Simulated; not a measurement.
Consider the cleavage of the B–As bond: `FB[AsH2]` + `C[SeH]` → `C[Se]BF` + `[AsH3]`.

Computed with an electronic-structure code on PBE0-D4/def2-TZVP structures; ΔE is electronic, products minus reactants. CCSD(T)/CBS is the MP2 limit (def2-TZVPP, def2-QZVPP) plus CCSD(T) − MP2 in def2-TZVPP, frozen cores. DFT in def2-TZVPP. HSE06 is defined as in plane-wave codes. For As, Se outer-core shells are correlated without core-valence functions, which leaves a few kJ/mol of doubt a bond. Scalar relativity is left out up to krypton. Each species was taken in one conformer, which may not be the lowest.

```
           level  ΔE (kJ/mol)  difference from CCSD(T)/CBS
     LDA (SPW92)        -70.5                         -5.7
      r2SCANh-D4        -67.3                         -2.5
          B2PLYP        -65.0                         -0.2
            BLYP        -64.4                          0.4
          r2SCAN        -67.7                         -2.9
         r2SCANh        -67.0                         -2.2
         r2SCAN0        -66.0                         -1.2
           HSE06        -64.5                          0.3
   CCSD/def2-SVP        -67.9                         -3.1
CCSD(T)/def2-SVP        -69.8                         -5.0
     CCSD(T)/CBS        -64.8                            0
```

Question: What do rigid-rotor, harmonic-oscillator terms from PBE0-D4/def2-TZVP frequencies (298.15 K, 1 bar) make of the CCSD(T)/CBS value? (An estimate is asked.)

Answer: the program gave: ΔZPE = +0.1 kJ/mol, ΔH = -64.1 kJ/mol, ΔS = -14 J/(mol·K), ΔG = -59.9 kJ/mol.

Largest T1 diagnostic among the species: 0.013.

At CCSD(T), def2-SVP lies −5.0 kJ/mol from the extrapolated value and def2-TZVPP −0.2 kJ/mol. In def2-TZVPP, CCSD(T) changes the Hartree–Fock value by −6.5 kJ/mol (the triples alone add −1.9 kJ/mol) and MP2 changes it by −8.6 kJ/mol.

CCSD(T)/CBS has its own doubt, a few kJ/mol and more with outer-core shells, so smaller differences from it don't rank the levels.

Wall-clock times of runs on species here (4 to 8 atoms): PBE0-D4/def2-TZVPP single point (4 runs), 0.35 to 2.6 s each; CCSD(T)/def2-SVP single point (4 runs), 0.25 to 4.5 s each; MP2/def2-QZVPP single point (3 runs), 9.5 to 17 s each; PBE0-D4/def2-TZVP relaxation (4 runs), 1.4 to 22 s each; PBE0-D4/def2-TZVP vibrational analysis (4 runs), 4.7 to 93 s each; CCSD(T)/def2-QZVPP single point, 2.5 min. They ran on 2 threads of Arm Neoverse V2 (where recorded). Some hosts were shared with other jobs. The program was a development build.
